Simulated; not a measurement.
Consider the isomerisation: `C[CH2][GeH2][NH2]` → `CC[NH][GeH3]`.

Gas-phase electronic energies from the program, PBE0-D4/def2-TZVP geometries. CCSD(T)/CBS is the MP2 limit (def2-TZVPP, def2-QZVPP) plus CCSD(T) − MP2 in def2-TZVPP, frozen cores. Functionals use def2-TZVPP. HSE06 is defined as in plane-wave codes. For Ge outer-core shells are correlated without core-valence functions, which leaves a few kJ/mol of doubt a bond. Scalar relativity is left out up to krypton. One conformer a species, not always the lowest.

```json
{"level": "revPBE-D4", "ΔE (kJ/mol)": "50.8"}
{"level": "r2SCAN0-D4", "ΔE (kJ/mol)": "55.2"}
{"level": "HSE06-D4", "ΔE (kJ/mol)": "53.9"}
{"level": "B2PLYP", "ΔE (kJ/mol)": "54.4"}
{"level": "revPBE", "ΔE (kJ/mol)": "54.1"}
{"level": "r2SCAN", "ΔE (kJ/mol)": "54.8"}
{"level": "CAM-B3LYP", "ΔE (kJ/mol)": "49.5"}
{"level": "CCSD(T)/def2-SVP", "ΔE (kJ/mol)": "35.7"}
```

**Question.** What does CCSD(T)/CBS give? (Estimate.)

**Answer.** The calculation gave: +57.8 kJ/mol. The listed levels differ from it by -7.0, -2.6, -3.9, -3.4, -3.7, -3.0, -8.3, -22.1 kJ/mol.

Largest T1 diagnostic among the species: 0.010.

At CCSD(T), def2-SVP lies −22.1 kJ/mol from the extrapolated value and def2-TZVPP −0.9 kJ/mol. In def2-TZVPP, CCSD(T) changes the Hartree–Fock value by +9.7 kJ/mol (the triples alone add +0.6 kJ/mol) and MP2 changes it by +14.2 kJ/mol. Leaving LDA and LC-ωPBE aside and taking each functional with its dispersion term where it has one, the values, not all of them listed here, spread over 6.3 kJ/mol, from B97M-V to PBE-QIDH. LDA lies −6.1 kJ/mol from PBE without D4.

CCSD(T)/CBS has its own doubt, a few kJ/mol and more with outer-core shells, so smaller differences from it don't rank the levels.

Wall-clock times of runs on species here (13 atoms): LC-wPBE/def2-TZVPP single point (2 runs), 3.4 to 4 s each on 2 to 4 threads; CCSD(T)/def2-TZVPP single point (2 runs), 6 s to 5.6 min each on 2 to 4 threads, plus one NVIDIA H100 GPU for one of the runs. They ran on AMD EPYC 7R13 or Arm Neoverse V1. The hosts and some GPUs were shared with other jobs. The program was a development build.
